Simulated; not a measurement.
Values are calculated unless marked as measured or tabulated.
Fractional charge and spin in the 7s shell of actinium: the spin-up occupation runs from 0 to 1 and the spin-down occupation from 0 to 1; the fullest corner is Ac, [Rn] 6d(up 0.5, down 0.5) 7s(up 1, down 1). Level of theory: scalar-relativistic Kohn-Sham, r2SCAN, spin-polarised, spherical densities, finite nucleus; meta-GGA in the generalised Kohn-Sham scheme; Fermi nuclear charge, rms radius of each element as measured or else 0.836 A^(1/3) + 0.57 fm (a radial shooting solver on a logarithmic mesh with Libxc functionals). Energy (eV) minus the two flat planes that join the four corners (they meet along the diagonal where the two added fractions sum to one electron); zero is where a piecewise linear energy would lie.

down \ up,0,0.5,1
0,0.000,-0.513,0.000
0.5,-0.513,0.352,-0.462
1,0.000,-0.462,0.000

Corners above the fullest one (they belong to Ac+ and the next ion): (up 1, down 0) 5.900 eV, (up 0, down 1) 5.900 eV, (up 0, down 0) 17.087 eV. With half an added electron in each spin the energy lies 0.352 eV from the planes, and with half an added electron in spin up alone -0.513 eV. The planes are only a guide here: the flat-plane condition holds for ground states with one frontier orbital, while this shell lies below other occupied shells, so the corners above the fullest one are inner-hole states and not the ground states of those ions.

Cost: 6 timed runs behind this needed 0.24 to 0.28 s of wall time each (median 0.27 s), on one thread of AMD EPYC 7R43. The hosts were shared with other jobs.
